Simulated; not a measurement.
Saddle point of C2H10F2Si, singlet (C₂H₈Si (C[SiH2]C) + HF + HF → C₂H₇FSi (C[SiH](C)F) + HF + H₂; bonds formed: Si1–F7, H2–H8, H6–F9; bonds broken: Si1–H2, H6–F7, H8–F9), PBE0-D4/def2-TZVP structure:

```json
{"atom": "Si1", "x (Å)": "-0.3492", "y (Å)": "0.3118", "z (Å)": "-0.3436"}
{"atom": "H2", "x (Å)": "-0.1280", "y (Å)": "0.4576", "z (Å)": "1.3341"}
{"atom": "C3", "x (Å)": "-1.7614", "y (Å)": "-0.8071", "z (Å)": "0.2201"}
{"atom": "C4", "x (Å)": "0.9414", "y (Å)": "-0.7958", "z (Å)": "-1.0951"}
{"atom": "H5", "x (Å)": "-1.0609", "y (Å)": "1.3053", "z (Å)": "-1.1821"}
{"atom": "H6", "x (Å)": "1.5236", "y (Å)": "1.7403", "z (Å)": "0.7120"}
{"atom": "F7", "x (Å)": "0.9696", "y (Å)": "1.7943", "z (Å)": "-0.2741"}
{"atom": "H8", "x (Å)": "0.6803", "y (Å)": "0.7945", "z (Å)": "1.6172"}
{"atom": "F9", "x (Å)": "1.7552", "y (Å)": "1.4170", "z (Å)": "1.7785"}
{"atom": "H10", "x (Å)": "-2.5169", "y (Å)": "-0.2532", "z (Å)": "0.7835"}
{"atom": "H11", "x (Å)": "-2.2513", "y (Å)": "-1.2173", "z (Å)": "-0.6704"}
{"atom": "H12", "x (Å)": "-1.4160", "y (Å)": "-1.6400", "z (Å)": "0.8379"}
{"atom": "H13", "x (Å)": "0.4567", "y (Å)": "-1.6085", "z (Å)": "-1.6419"}
{"atom": "H14", "x (Å)": "1.6043", "y (Å)": "-0.2511", "z (Å)": "-1.7667"}
{"atom": "H15", "x (Å)": "1.5529", "y (Å)": "-1.2478", "z (Å)": "-0.3093"}
```

Energies are electronic, without zero-point energy. Barriers and step energies count from the start structure reached by relaxing down the imaginary mode; all methods use the PBE0-D4 structures, on which another method's saddle can fall below an end. Basis: def2-TZVPP, with def2-QZVPP for the basis limit; cores frozen in the correlated methods. B3LYP uses VWN-RPA correlation. Extrapolation: Hartree–Fock as exp(−7.88 √X), correlation as X^−2.97.

```csv
method,barrier (eV),step energy (eV)
SPW92,?,-0.918
PBE-D4,1.073,-1.029
BLYP-D4,1.198,-1.158
r2SCAN-D4,1.130,-1.189
B97M-V,1.379,-1.188
PBE0-D4,1.318,-1.062
B3LYP-D4,1.371,-1.173
r2SCAN0-D4,1.332,-1.178
BHLYP-D4,1.626,-1.225
CAM-B3LYP-D4,1.357,-1.194
wB97X-V,1.409,-1.183
wB97M-V,?,-1.195
B2PLYP,?,-1.185
PBE-QIDH,1.471,-1.127
RPA on PBE,1.488,-1.175
HF,2.330,-1.309
MP2,1.466,-1.201
CCSD,1.677,-1.175
CCSD(T),1.541,-1.163
```

(1) Fill in the withheld barriers. (Judge from chemistry; the value comes from the calculation.)

No T1 diagnostic of these runs exceeds 0.012.

Answers

(1) Computed: B2PLYP 1.461; SPW92 0.606; wB97M-V 1.365 eV. Each is the energy of the saddle less that of the start structure, by the same method.

For comparison, the barrier by CCSD(T) at an estimated basis limit (MP2 extrapolated from triple and quadruple zeta, plus CCSD(T) − MP2 in triple zeta) is 1.535 eV.

For scale, one of the runs: CCSD(T)/def2-TZVPP, 306 basis functions, launched by `dft run in.yaml --threads 8 --pin off --events-out ev --progress --plain --max-ram 19148MiB`. Hardware: 8 CPU threads of an Arm Neoverse N1, shared host. Wall time 6.8 min; peak host memory 11 GiB.
